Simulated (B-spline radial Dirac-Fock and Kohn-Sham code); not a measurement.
# X-ray scattering factor of Ra²⁵⁺

System: radium as Ra²⁵⁺, configuration [Kr] 4d10 4f14 5s2 5p1.

Input of the calculation (task.json; shells as n, l, electrons):

```json
{"items": [{
  "Z": 88,
  "q": 25,
  "cfg": [[1, 0, 2], [2, 0, 2], [2, 1, 6], [3, 0, 2], [3, 1, 6], [3, 2, 10], [4, 0, 2], [4, 1, 6], [4, 2, 10], [4, 3, 14], [5, 0, 2], [5, 1, 1]],
  "A": 226,
  "rrms": 5.7211,
  "do": ["scatter"],
  "s": [0.0, 0.05, 0.1, 0.15, 0.2, 0.25, 0.3, 0.35, 0.4, 0.45, 0.5, 0.6, 0.7, 0.8, 0.9, 1.0, 1.1, 1.2, 1.4, 1.6, 1.8, 2.0, 2.5, 3.0, 3.5, 4.0, 5.0, 6.0],
  "pz": [0, 0.1, 0.2, 0.3, 0.4, 0.5, 0.6, 0.8, 1.0, 1.2, 1.4, 1.6, 1.8, 2.0, 2.5, 3.0, 4.0, 5.0, 7.0, 10.0, 15.0, 20.0, 30.0, 40.0, 60.0, 100.0],
  "hv_scatter": [1000, 8047.8, 10000, 20000, 50000, 100000, 200000, 1000000]
}]}
```

Command: `python xray_run.py task.json out`

These are calculated numbers from a radial atomic solver; the model is configuration-average Dirac-Fock orbitals. f₀ is the Fourier transform of the spherical electron density, S the Waller-Hartree incoherent function, and s = sin θ/λ. The electron scattering factor follows from the Mott-Bethe formula f_e = 0.023934 Å⁻¹·(Z − f₀)/s².

```csv
s (Å⁻¹),f₀,S,f_e (Å)
0,63.000,0.000,–
0.05,62.868,0.117,240.607
0.1,62.474,0.463,61.095
0.15,61.827,1.020,27.842
0.2,60.941,1.763,16.191
0.25,59.837,2.658,10.785
0.3,58.536,3.670,7.835
0.35,57.065,4.766,6.044
0.4,55.452,5.913,4.869
0.45,53.724,7.087,4.051
0.5,51.911,8.268,3.455
0.6,48.132,10.600,2.651
0.7,44.306,12.854,2.134
0.8,40.583,15.023,1.773
0.9,37.069,17.108,1.505
1,33.829,19.109,1.297
1.1,30.895,21.018,1.130
1.2,28.277,22.831,0.993
1.4,23.955,26.172,0.782
1.6,20.711,29.194,0.629
1.8,18.328,31.978,0.515
2,16.579,34.568,0.427
2.5,13.711,40.144,0.284
3,11.572,44.317,0.203
3.5,9.629,47.352,0.153
4,7.977,49.658,0.120
5,5.853,53.029,0.079
6,4.842,55.368,0.055
```

f₀ starts at the number of electrons, 63, and has fallen to half at s ≈ 1.08 Å⁻¹. The sum of ⟨r²⟩ over the electrons is 7.198 bohr². For an ion f_e diverges as s goes to zero, because of the net charge.
